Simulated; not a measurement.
The numbers below are computed, except where a source is named.
Pb II, 81 electrons, occupied as [Hg] 6p1 (the NIST ground configuration).

Level of theory: Dirac Kohn-Sham, LDA (Slater exchange, Perdew-Wang correlation), spin-unpolarised, spherical densities, finite nucleus; open shells fill j = l - 1/2 first; Fermi nuclear charge, rms radius 5.5012 fm (a radial shooting solver on a logarithmic mesh with Libxc functionals).

Energy parts (eV):
part                       energy
total                  -569021.99
kinetic                 661465.29
electron-nucleus      -1439249.90
Hartree                 219064.67
exchange-correlation    -10302.05

Orbitals (lengths in bohr, moments of r in powers of bohr; <r^-3> diverges for s and p1/2; r(max) is where P^2 peaks; r(90%) holds 90 % of the orbital's charge):
| orbital | occ. | eigenvalue (eV) | r(max) | <r^-3> | r(90%) |
|---|---|---|---|---|---|
| 1s1/2 | 2 | -87855.84 | 0.009854 | - | 0.0294 |
| 2s1/2 | 2 | -15709.25 | 0.05743 | - | 0.105 |
| 2p1/2 | 2 | -15098.21 | 0.04199 | - | 0.0918 |
| 2p3/2 | 4 | -12911.27 | 0.04971 | 23370 | 0.104 |
| 3s1/2 | 2 | -3775.768 | 0.1616 | - | 0.256 |
| 3p1/2 | 2 | -3497.615 | 0.1504 | - | 0.248 |
| 3p3/2 | 4 | -3009.791 | 0.1661 | 5516 | 0.271 |
| 3d3/2 | 4 | -2548.015 | 0.1288 | 968.9 | 0.244 |
| 3d5/2 | 6 | -2444.101 | 0.1331 | 790.9 | 0.251 |
| 4s1/2 | 2 | -859.5410 | 0.3630 | - | 0.552 |
| 4p1/2 | 2 | -738.8685 | 0.3603 | - | 0.560 |
| 4p3/2 | 4 | -619.2003 | 0.3921 | 1358 | 0.609 |
| 4d3/2 | 4 | -421.4850 | 0.3832 | 216.5 | 0.633 |
| 4d5/2 | 6 | -399.1434 | 0.3929 | 172.5 | 0.649 |
| 5s1/2 | 2 | -151.1258 | 0.7893 | - | 1.22 |
| 4f5/2 | 6 | -142.8866 | 0.3471 | 37.91 | 0.716 |
| 4f7/2 | 8 | -137.8508 | 0.3516 | 35.91 | 0.726 |
| 5p1/2 | 2 | -109.7281 | 0.8269 | - | 1.31 |
| 5p3/2 | 4 | -87.1498 | 0.9046 | 252.0 | 1.45 |
| 5d3/2 | 4 | -30.0706 | 1.055 | 26.05 | 1.94 |
| 5d5/2 | 6 | -27.4621 | 1.088 | 20.07 | 2.02 |
| 6s1/2 | 2 | -19.1806 | 1.949 | - | 3.28 |
| 6p1/2 | 1 | -11.2545 | 2.315 | - | 4.10 |
| 6p3/2 | 0 | -9.3816 | 2.609 | 20.26 | 4.59 |

The highest occupied level is 6p1/2 at -11.255 eV. The electron density at the nucleus is 2.725e+06 e/bohr^3. The density falls to 0.001 e/bohr^3 at r = 4.13 bohr. Summed over all electrons, <r^2> = 55.76 bohr^2, which gives a Langevin (diamagnetic) susceptibility term of -44.2 x 10^-6 cm^3/mol.

The run behind this took 0.18 s of wall time on one thread (processor not recorded).
